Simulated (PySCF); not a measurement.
PySCF was given this input:
```python
from pyscf import gto, scf, cc

mol = gto.Mole()
mol.atom = '''
    C     0.00343895    0.02707874    0.36145372
    H     0.01593184   -0.10399431    1.46074042
    C     0.00475813    1.46920007    0.05225443
    H    -0.91648563    2.00955334   -0.04081729
    H     0.92724045    2.01071965   -0.02101528
    C     1.25810793   -0.66327342   -0.18430821
    H     1.28125383   -0.59348488   -1.26953638
    H     2.15523034   -0.19293024    0.21094343
    H     1.26733551   -1.71452144    0.09490627
    C    -1.26527340   -0.65633136   -0.15779662
    H    -1.31206581   -0.58413275   -1.24212382
    H    -1.27317201   -1.70816785    0.11918081
    H    -2.15145821   -0.18308581    0.25810204
'''
mol.basis = 'sto-3g'
mol.spin = 1
mol.verbose = 3
mol.build()

mf = scf.UHF(mol)
mf.kernel()

mycc = cc.CCSD(mf)
mycc.iterative_damping = 0.8
mycc.kernel()
print('E(CCSD) = %.10f' % mycc.e_tot)
mf.analyze()
```

**Question.** What is the computed MP2 correlation energy (PySCF with CCSD/STO-3G)?

**Answer.** -0.1909 Eh

**Question.** Estimate the SCF-reference dipole moment that CCSD/STO-3G returns for this input.

**Answer.** 0.08 D

**Question.** Predict the SCF-reference <S^2> from CCSD/STO-3G.

**Answer.** 0.765

**Question.** Give the SCF-reference HOMO energy at the level CCSD/STO-3G.

**Answer.** -8.43 eV

**Question.** Estimate the nuclear repulsion energy that CCSD/STO-3G returns for this input.

**Answer.** 127.1940 Eh

These values belong to the state on which the SCF converged, which isn't shown to be the lowest.
